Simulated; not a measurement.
Born–Oppenheimer molecular dynamics of CH$_{8}$Ge (10 atoms, charge 0, multiplicity 1). It starts at the highest image of a converged band. Of that band: Neighbouring images differ by up to 2.9 eV, so the band resolves the path poorly. A vibrational analysis at the climbing image gives one clearly imaginary mode, 1856i cm⁻¹: a first-order saddle point.

Level of theory: RKS r2SCANh/def2-SVP.

```json
{
  "ensemble": "NVE (velocity Verlet)",
  "time step": "0.5 fs",
  "steps asked": "200",
  "starting velocities drawn for": "300 K",
  "seed": "4721"
}
```

Frames 1 fs apart, positions in Å, forces in eV/Å.

Velocities at 25 fs (Å/ps):

```
Ge -1.68 4.21 5.26
C -4.01 4.76 -24.26
H 3.02 -21.26 -0.98
H -4.27 3.96 -40.52
H 23.00 -12.50 -5.09
H -20.35 -30.77 -1.90
H 23.57 -35.67 -55.73
H 23.95 -21.86 8.28
H 53.27 -113.24 8.98
H 66.94 -128.97 -2.63
```

```xyz
10
Properties=species:S:1:pos:R:3:forces:R:3 time_fs=25 energy_less_start_eV=-2.719 T=2934
Ge 0.065 -0.204 0.066 -0.29 -1.20 -1.96
C -0.036 0.057 1.974 0.47 -1.15 0.04
H -1.022 0.101 2.435 -0.26 0.20 -0.08
H 0.452 -0.875 2.325 -0.20 0.21 0.18
H 0.614 0.859 2.305 0.06 0.55 0.08
H 1.523 -0.473 -0.377 0.11 0.61 0.26
H -0.609 0.826 -0.926 0.32 -0.28 0.67
H -0.405 -1.662 -0.492 -0.22 1.07 0.80
H 1.726 -3.731 0.851 1.08 -3.46 -3.19
H 1.579 -3.258 1.287 -1.07 3.45 3.19
10
Properties=species:S:1:pos:R:3:forces:R:3 time_fs=26 energy_less_start_eV=-2.711 T=2919
Ge 0.063 -0.200 0.071 -0.35 -1.45 -2.60
C -0.040 0.061 1.950 0.57 -0.73 0.70
H -1.020 0.080 2.433 -0.14 0.30 -0.15
H 0.447 -0.871 2.285 -0.09 0.00 0.23
H 0.637 0.848 2.300 -0.28 0.32 -0.03
H 1.503 -0.501 -0.378 0.32 0.64 0.26
H -0.584 0.789 -0.978 0.26 -0.21 0.75
H -0.383 -1.679 -0.479 -0.30 1.14 0.84
H 1.784 -3.861 0.845 0.70 -2.39 -2.22
H 1.640 -3.371 1.300 -0.70 2.39 2.22
10
Properties=species:S:1:pos:R:3:forces:R:3 time_fs=27 energy_less_start_eV=-2.708 T=2914
Ge 0.061 -0.196 0.075 -0.34 -1.63 -3.20
C -0.043 0.065 1.927 0.60 -0.27 1.45
H -1.019 0.063 2.431 0.02 0.39 -0.25
H 0.441 -0.866 2.248 0.02 -0.21 0.28
H 0.657 0.841 2.295 -0.61 0.07 -0.16
H 1.487 -0.523 -0.376 0.51 0.65 0.26
H -0.557 0.750 -1.023 0.18 -0.11 0.79
H -0.363 -1.685 -0.459 -0.39 1.10 0.83
H 1.849 -4.012 0.819 -0.09 0.32 0.30
H 1.696 -3.461 1.333 0.09 -0.32 -0.29
10
Properties=species:S:1:pos:R:3:forces:R:3 time_fs=28 energy_less_start_eV=-2.475 T=2694
Ge 0.060 -0.192 0.080 -0.25 -1.74 -3.75
C -0.046 0.069 1.904 0.59 0.09 2.21
H -1.018 0.050 2.425 0.15 0.46 -0.33
H 0.435 -0.863 2.213 0.11 -0.36 0.33
H 0.671 0.835 2.288 -0.84 -0.09 -0.26
H 1.475 -0.538 -0.372 0.64 0.65 0.26
H -0.527 0.710 -1.061 0.07 0.03 0.77
H -0.346 -1.680 -0.431 -0.49 0.95 0.77
H 1.913 -4.162 0.794 -0.48 1.81 1.70
H 1.752 -3.554 1.364 0.49 -1.82 -1.70
10
Properties=species:S:1:pos:R:3:forces:R:3 time_fs=29 energy_less_start_eV=-2.289 T=2516
Ge 0.058 -0.189 0.084 -0.07 -1.78 -4.23
C -0.049 0.072 1.884 0.57 0.23 2.90
H -1.016 0.040 2.417 0.20 0.51 -0.37
H 0.430 -0.864 2.181 0.14 -0.38 0.35
H 0.678 0.828 2.279 -0.91 -0.11 -0.27
H 1.469 -0.548 -0.365 0.71 0.65 0.27
H -0.498 0.671 -1.091 -0.05 0.20 0.70
H -0.335 -1.666 -0.396 -0.59 0.70 0.66
H 1.973 -4.295 0.785 -0.57 2.24 2.11
H 1.812 -3.664 1.379 0.57 -2.24 -2.11
10
Properties=species:S:1:pos:R:3:forces:R:3 time_fs=30 energy_less_start_eV=-2.288 T=2513
Ge 0.056 -0.185 0.087 0.20 -1.75 -4.64
C -0.051 0.076 1.865 0.54 0.14 3.47
H -1.012 0.036 2.405 0.13 0.52 -0.34
H 0.427 -0.868 2.153 0.10 -0.28 0.34
H 0.676 0.820 2.268 -0.81 0.01 -0.20
H 1.470 -0.551 -0.355 0.70 0.64 0.29
H -0.468 0.633 -1.115 -0.17 0.37 0.58
H -0.329 -1.646 -0.354 -0.69 0.35 0.51
H 2.028 -4.406 0.796 -0.47 1.91 1.80
H 1.878 -3.794 1.375 0.47 -1.91 -1.80
10
Properties=species:S:1:pos:R:3:forces:R:3 time_fs=31 energy_less_start_eV=-2.355 T=2573
Ge 0.054 -0.182 0.090 0.54 -1.63 -4.95
C -0.052 0.080 1.850 0.50 -0.14 3.85
H -1.007 0.037 2.390 -0.04 0.51 -0.25
H 0.424 -0.874 2.128 0.02 -0.08 0.32
H 0.666 0.812 2.254 -0.55 0.26 -0.05
H 1.478 -0.548 -0.343 0.61 0.62 0.31
H -0.440 0.599 -1.133 -0.29 0.54 0.43
H -0.330 -1.622 -0.308 -0.79 -0.09 0.33
H 2.078 -4.500 0.824 -0.13 0.57 0.54
H 1.949 -3.943 1.354 0.13 -0.57 -0.54
10
Properties=species:S:1:pos:R:3:forces:R:3 time_fs=32 energy_less_start_eV=-2.209 T=2433
Ge 0.052 -0.179 0.092 0.92 -1.46 -5.18
C -0.053 0.084 1.837 0.43 -0.48 4.05
H -1.002 0.042 2.372 -0.27 0.47 -0.11
H 0.422 -0.882 2.106 -0.07 0.15 0.32
H 0.652 0.806 2.240 -0.18 0.58 0.17
H 1.492 -0.539 -0.328 0.45 0.60 0.33
H -0.415 0.570 -1.147 -0.40 0.69 0.27
H -0.338 -1.599 -0.258 -0.88 -0.54 0.14
H 2.127 -4.590 0.856 0.45 -2.06 -1.97
H 2.020 -4.096 1.328 -0.44 2.06 1.97
10
Properties=species:S:1:pos:R:3:forces:R:3 time_fs=33 energy_less_start_eV=-2.015 T=2255
Ge 0.051 -0.177 0.093 1.28 -1.32 -5.35
C -0.054 0.087 1.828 0.33 -0.74 4.13
H -1.000 0.052 2.354 -0.50 0.41 0.03
H 0.419 -0.888 2.087 -0.14 0.33 0.35
H 0.635 0.806 2.228 0.17 0.86 0.37
H 1.510 -0.524 -0.310 0.25 0.56 0.34
H -0.394 0.547 -1.159 -0.48 0.79 0.14
H -0.355 -1.582 -0.207 -0.92 -0.91 -0.02
H 2.180 -4.699 0.870 0.70 -3.54 -3.40
H 2.087 -4.229 1.321 -0.70 3.54 3.40
10
Properties=species:S:1:pos:R:3:forces:R:3 time_fs=34 energy_less_start_eV=-2.167 T=2390
Ge 0.049 -0.174 0.094 1.55 -1.28 -5.47
C -0.054 0.090 1.822 0.25 -0.75 4.17
H -1.002 0.067 2.335 -0.63 0.35 0.13
H 0.414 -0.891 2.071 -0.16 0.43 0.42
H 0.620 0.815 2.219 0.38 0.98 0.49
H 1.530 -0.504 -0.288 0.02 0.50 0.33
H -0.377 0.533 -1.169 -0.53 0.84 0.06
H -0.380 -1.573 -0.156 -0.89 -1.06 -0.14
H 2.240 -4.839 0.853 0.24 -1.35 -1.31
H 2.148 -4.332 1.344 -0.24 1.35 1.31
10
Properties=species:S:1:pos:R:3:forces:R:3 time_fs=35 energy_less_start_eV=-2.196 T=2421
Ge 0.048 -0.172 0.093 1.69 -1.41 -5.54
C -0.055 0.092 1.819 0.19 -0.41 4.24
H -1.011 0.084 2.318 -0.61 0.28 0.16
H 0.409 -0.890 2.060 -0.12 0.41 0.53
H 0.608 0.832 2.214 0.35 0.84 0.46
H 1.550 -0.479 -0.263 -0.19 0.41 0.31
H -0.366 0.526 -1.178 -0.54 0.82 0.05
H -0.414 -1.574 -0.106 -0.77 -0.95 -0.22
H 2.301 -4.992 0.825 -0.17 1.01 0.98
H 2.207 -4.421 1.379 0.17 -1.01 -0.98
10
Properties=species:S:1:pos:R:3:forces:R:3 time_fs=36 energy_less_start_eV=-2.111 T=2343
Ge 0.047 -0.170 0.093 1.67 -1.65 -5.50
C -0.055 0.094 1.820 0.09 0.24 4.32
H -1.025 0.104 2.302 -0.43 0.20 0.12
H 0.402 -0.885 2.054 -0.04 0.28 0.66
H 0.600 0.858 2.215 0.14 0.47 0.33
H 1.569 -0.451 -0.236 -0.36 0.31 0.25
H -0.359 0.527 -1.187 -0.53 0.75 0.10
H -0.456 -1.583 -0.059 -0.55 -0.60 -0.28
H 2.362 -5.136 0.804 -0.32 2.05 2.00
H 2.267 -4.519 1.406 0.32 -2.05 -2.00
```

Of the whole run (100 fs, mean temperature of the second half 2674 K): The conserved energy stayed within 0.72 meV per atom of its start (net change -0.58 meV per atom), so the integration is sound. The kinetic energy rose, since the run started high on the potential surface and went downhill. It ends in pieces (CH6Ge + H2), so much of that is their flight and rotation, not heat. A run of 0.1 ps of so small a system gives no equilibrium averages. The orbitals stay closed-shell, which can raise the energy where a bond breaks towards radicals; this wasn't checked here.

Run time: 6.9 min on 2 threads of Arm Neoverse V1, on a shared host, peak memory 0.17 GiB.
